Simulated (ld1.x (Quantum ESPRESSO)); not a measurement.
# Ag (Z = 47): ultrasoft pseudisation with PBEsol, scalar-relativistic reference atom.

ld1.x (Quantum ESPRESSO) 7.5 input, shortened:

```
&input
   title='Ag', zed=47., rel=1, dft='PBESOL', iswitch=3,
   config='[Kr] 4d10 4f-2 5s0.5 5p0.5'
 /
 &inputp
   pseudotype=3, tm=.true., lloc=-1, rcloc=2.90,
   nlcc=.false.
 /
7
5S  1  0   0.50   0.00  1.70  2.25  0.0
5S  1  0   0.00   0.85  1.70  2.25  0.0
5P  2  1   0.50   0.00  2.55  3.30  0.0
5P  2  1   0.00   4.75  2.55  3.30  0.0
4D  3  2  10.00   0.00  1.70  1.90  0.0
4D  3  2   0.00   1.85  1.70  1.90  0.0
4F  4  3  -2.00   0.50  1.85  2.35  0.0
 &test
   configts(1)='4d10 5s0.5 5p0.5'
 /
```

All-electron outer shells of the reference configuration (PBEsol, scalar-relativistic, ld1.x):

```
shell  level (eV)  outermost node (bohr)  outermost maximum (bohr)
   4s      -96.05                   0.44                      0.82
   4p      -59.61                   0.44                      0.87
   4d       -8.53                   0.43                      1.04
   5s       -5.16                   1.11                      2.46
   5p       -1.23                   1.25                      3.62
```

Results:

- Configuration tests: test run stopped at test 3 of 7 (negative rho)
- Lowest eigenvalue of the overlap operator: 0.19 (p channel)

A Bessel basis up to 400 Ry misses an occupied level by 0.36 Ry, so cutoffs and ghosts were not judged.

Generation and tests took about 1.4 s on one core of a shared server CPU.
